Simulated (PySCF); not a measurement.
**Deuteron quadrupole couplings in `F[C@@H]1[SiH2]C=C[SiH2][C@H]1F`**

C₄H₈F₂Si₂.
Atom-mapped SMILES: `[F:1][C@@H:2]1[SiH2:3][CH:4]=[CH:5][SiH2:6][C@H:7]1[F:8]` (hydrogens: H9 on C2; H10, H11 on Si3; H12 on C4; H13 on C5; H14, H15 on Si6; H16 on C7)

Structure used (GFN2-xTB), in Å, numbered top down from 1:
```xyz
16
C4H8F2Si2 angstrom
F      0.566   -1.567   -1.352
C     -0.510   -1.335   -0.500
Si    -1.402    0.277   -1.056
C     -0.243    1.704   -0.650
C      0.848    1.628    0.115
Si     1.466    0.084    0.996
C      0.045   -1.210    0.908
F     -0.996   -0.789    1.731
H     -1.155   -2.216   -0.597
H     -1.583    0.175   -2.507
H     -2.674    0.374   -0.340
H     -0.501    2.661   -1.093
H      1.443    2.524    0.259
H      2.651   -0.485    0.353
H      1.685    0.370    2.417
H      0.352   -2.186    1.303
```

Level: PBE0/pcSseg-1 (PySCF, non-relativistic); Q(2H) = 0.00286 b; rigid geometry, the same for H and D, with no vibrational averaging.

Problem. Rank these positions by the coupling χzz of a deuteron there, largest first.
A. H16 (methine hydrogen)
B. H11 (Si–H hydrogen)
C. H12 (vinylic hydrogen)

Solution. C (215 kHz), A (194 kHz), B (109 kHz).

Problem. Give the electric field gradient Vzz (the principal value of largest size), its asymmetry and the 2H coupling at each hydrogen.

Solution. 
```csv
atom,bonded to,bond length (Å),Vzz (au),η,χzz (kHz)
H9,C2,1.096,0.2889,0.08,194
H10,Si3,1.466,0.1593,0.02,107
H11,Si3,1.464,0.1617,0.03,109
H12,C4,1.086,0.3205,0.04,215
H13,C5,1.086,0.3208,0.04,216
H14,Si6,1.463,0.1619,0.03,109
H15,Si6,1.466,0.1596,0.02,107
H16,C7,1.096,0.2892,0.08,194
```

Problem. Average by the element that carries the hydrogen.

Solution. on C: 205 kHz over 4 positions, mean bond length 1.091 Å; on Si: 108 kHz over 4 positions, mean bond length 1.465 Å.

Problem. Give the 2H NMR doublet splittings at H13 for a magnetic field along the z, y and x axes of the gradient: 3χ/2, 3χ(1 + η)/4, 3χ(1 − η)/4.

Solution. With |χ| = 215.6 kHz and η = 0.036: 323, 167 and 156 kHz, to first order and without motion.

Geometry: GFN2-xTB, one conformer, isolated molecule. GFN2-xTB bond lengths can be off by several hundredths of an ångström, more for odd bonds, and the gradients follow them. With a basis this small, the couplings can be 20 % off.

Time and hardware: the PBE0/pcSseg-1 NMR shielding run behind this (16 atoms in its input) took 55 s (wall time) on one thread of Arm Neoverse N1, with a peak memory of 0.78 GiB. The host was shared with other jobs.
